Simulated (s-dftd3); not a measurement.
CH$_{3}$BO, charge +1, doublet, geometry from GFN2-xTB (a state made from the parent by changing its charge; the spin is typed, not shown lowest); D3(bj) for bp86 (s-dftd3).

Here is a job for s-dftd3.
```
$ s-dftd3 mol.xyz --bj bp86 --json dftd3.json --noedisp --grad

# file mol.xyz
6

B     -1.21961572    -0.11677720    -0.41183083
H     -1.80459620    -0.74642387     0.41794862
H     -1.50198454     0.91246040    -0.94860716
H     -1.63352169    -0.78347058    -1.31279656
O      1.23323874     0.14363075     0.44744548
C      0.19537852     0.00871234     0.05384089
```

What does s-dftd3 print? Leave out banner, timings and long lists.


```
-----------------------------------
 s i m p l e   D F T - D 3  v1.4.0
-----------------------------------

Rational (Becke-Johnson) damping: bp86-D3(BJ)
---------------------
  s6         1.0000
  s8         3.2822
  s9         0.0000
  a1         0.3946
  a2         4.8516
 alp        14.0000
--------------------

Dispersion energy:      -3.9437033598916E-03 Eh

Gradient norm:           2.4614898425087E-04 Eh/a0
--------------------------------------------------
     #    Z           dE/dx      dE/dy      dE/dz
--------------------------------------------------
     1    5 B    -9.540E-05 -1.568E-05 -4.015E-05
     2    1 H    -4.308E-05 -2.239E-07 -2.573E-05
     3    1 H    -4.588E-05 -1.554E-05 -1.311E-05
     4    1 H    -4.743E-05  2.552E-06 -7.405E-06
     5    8 O     1.870E-04  2.071E-05  6.654E-05
     6    6 C     4.483E-05  8.179E-06  1.986E-05
--------------------------------------------------

Virial:
--------------------------------------------------
      component           x          y          z
--------------------------------------------------
          x       1.096E-03  1.244E-04  4.028E-04
          y       1.244E-04 -2.105E-05  5.190E-05
          z       4.028E-04  5.190E-05  1.111E-04
--------------------------------------------------

[Info] JSON dump of results written to 'dftd3.json'
```
